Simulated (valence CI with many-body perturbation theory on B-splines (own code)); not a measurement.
The numbers below are computed, except where a source is named.
Basis-set convergence for Cn41+

Method: valence CI with perturbative core correlation (CI+MBPT): three valence electrons over a frozen Dirac-Fock core [Xe] 4f14, a basis of 7 s, 7 p, 8 d, 6 f, 4 g, 1 h functions for each j, with the one-electron correlation potential Σ1 (screened to all orders), the two-electron term Σ2, the three-electron term Σ3, Breit, model QED; selected single and double excitations, second order for the rest, scaled by the run's own slope (own B-spline code, finite nucleus).

The last digits are not significant, and no measured levels were compared; by estimate large intervals hold to a few tenths of a per cent, small ones and those within an open d or f shell to about a per cent. The list stops below the first excitations out of the core. Only levels of the ground parity were solved; by the run's estimate the other parity begins above the list, which can be wrong where configurations are misplaced. The start configuration was taken from a lighter ion of the sequence.

The reference run has the lowest level (5d3/2^3) J=3/2 and an ionisation energy of 1535.98 eV. Its largest variational space holds 4686 state functions.

Levels are named by their leading jj configuration (3d3/2^4 stands for four electrons in 3d with j = 3/2), which in mixed levels can hold well under half, so a name can repeat and another be missing. Letters in brackets count levels of one name in rising energy.

Changed runs:
A. basis 6 s, 6 p, 5 d, 5 f, 1 g
B. basis 5 s, 5 p, 4 d, 4 f

Excitation energies of the reference run in cm⁻¹, and shifts in cm⁻¹:

```tsv
Level	Reference	A	B
(5d3/2^2 5d5/2) J=5/2 [a]	305136	-195	-631
(5d3/2^2 5d5/2) J=3/2	318634	-167	-226
(5d3/2^2 5d5/2) J=1/2	333400	-104	+148
(5d3/2^2 5d5/2) J=9/2	333429	-20	+357
(5d3/2^2 5d5/2) J=7/2	334028	-49	+204
(5d3/2^2 5d5/2) J=5/2 [b]	395588	+96	+1024
(5d3/2 5d5/2^2) J=7/2 [a]	633506	-211	-550
(5d3/2 5d5/2^2) J=9/2	648228	-152	-150
(5d3/2 5d5/2^2) J=3/2 [a]	657819	-120	-143
(5d3/2 5d5/2^2) J=1/2	665696	-86	+303
(5d3/2 5d5/2^2) J=5/2 [a]	666372	-148	+17
(5d3/2 5d5/2^2) J=11/2	673128	-30	+651
Ionisation energy (eV)	1535.98	-0.05	-0.14
```

Cost: 3 timed runs behind this needed 40 to 50 s of wall time each, on one thread of Arm Neoverse V2. The hosts were shared with other jobs, which can slow a run.
